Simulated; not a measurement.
C$_{3}$H$_{8}$N, charge -1, singlet, geometry from GFN2-xTB (a state made from the parent by changing its charge) (a gas-phase anion, which may not be bound at this level); MP2/cc-pVDZ run with an electronic-structure code.

The input:
Input:
```yaml
crystal:
  periodic: [false, false, false]
  atoms:
    - {symbol: C, position_ang: [1.49656741, 0.65737839, 0.26214339]}
    - {symbol: C, position_ang: [0.61023870, -0.58556102, -0.14877803]}
    - {symbol: N, position_ang: [-0.64451027, -0.33232334, -0.69933552]}
    - {symbol: C, position_ang: [-1.56765804, 0.11016629, 0.25612511]}
    - {symbol: H, position_ang: [2.47787477, 0.33959741, 0.62663103]}
    - {symbol: H, position_ang: [1.62968732, 1.30947445, -0.59978361]}
    - {symbol: H, position_ang: [0.99771043, 1.22067626, 1.04843187]}
    - {symbol: H, position_ang: [1.20936784, -1.15145308, -0.88689697]}
    - {symbol: H, position_ang: [0.58127136, -1.22689797, 0.80281889]}
    - {symbol: H, position_ang: [-1.41794612, 1.16460312, 0.67191495]}
    - {symbol: H, position_ang: [-1.62321626, -0.53509755, 1.19684204]}
    - {symbol: H, position_ang: [-2.57806597, 0.11345894, -0.18155247]}
basis:
  gaussian:
    orbitals: cc-pVDZ
total_charge: -1
magnetization: {spin_polarized: false}
correlation: {method: mp2}
```

What the program printed (banner, timings and long lists left out):

```
Functional definition: HF
872 factors; integrals over basis functions are off by at most 1.1e-3 eV
mean field evaluation 1: about -4694.6767 eV, gradient 2.7e1 eV
mean field evaluation 2: about -4694.8619 eV, gradient 2.7e1 eV
mean field evaluation 4: about -4696.9664 eV, gradient 4.6e0 eV
mean field evaluation 8: about -4697.0215 eV, gradient 1.8e-4 eV
mean field -4697.02152848 eV, -172.6123574162 hartree, gradient 5.1e-6 eV, S^2 0.000000; 0 other end points of the search recorded, 0 dependent functions left out
4 core orbitals not correlated
reference -4697.02152848 eV, -172.6123574162 hartree; 13, 13 occupied and 79, 79 virtual orbitals, 872 factors
second order -16.98556825 eV of doubles, -0.00000000 eV of singles
Total energy: -4714.00709674 eV, -173.2365655363 hartree
```
